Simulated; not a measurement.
AlBH6OSSi. Charge 0, multiplicity 1. The bonds changed during the relaxation, so this is another structure than the one it started from.

```xyz
11

B    -1.840   -0.697   -0.514
Si    0.064   -0.732   -0.854
S    -0.847   -1.612    1.058
O     1.115    0.452   -0.527
Al    1.840    1.719    0.328
H    -2.467   -1.573   -1.039
H    -2.388    0.296   -0.135
H     0.796   -1.862   -1.478
H    -0.577   -0.499    1.762
H     2.775    2.700   -0.475
H     1.529    1.807    1.875
```

Q: What are the harmonic wavenumbers in cm⁻¹ at PBE0-D4/def2-TZVP (finite differences of forces, unscaled)? (Estimate.)

A: Computed: 32, 59, 108, 201, 215, 271, 409, 417, 517, 564, 613, 618, 633, 675, 714, 783, 840, 884, 910, 1094, 1129, 1948, 1972, 2232, 2557, 2651, 2701.

Q: Is this a minimum?

A: Yes, all 27 modes are real.

Q: Give the ideal-gas thermochemistry at 298.15 K and 1 bar (rigid rotor, harmonic oscillator; point group C1, symmetry number 1).

A: Zero-point energy 154.0 kJ/mol; H(298) − E = 179.5 kJ/mol; entropy 390.3 J/(mol·K), of which translation 168.6, rotation 117.9, vibration 103.9; G(298) − E = 63.1 kJ/mol. Modes under 100 cm⁻¹ are hindered rotations or soft bends, so the harmonic entropy is rough.

Wall times of runs on this molecule (11 atoms): PBE0-D4/def2-TZVP relaxation, 99 s; PBE0-D4/def2-TZVP vibrational analysis, 2.8 min. They ran on 4 threads of Arm Neoverse V1. The hosts were shared, and the program was a development build.
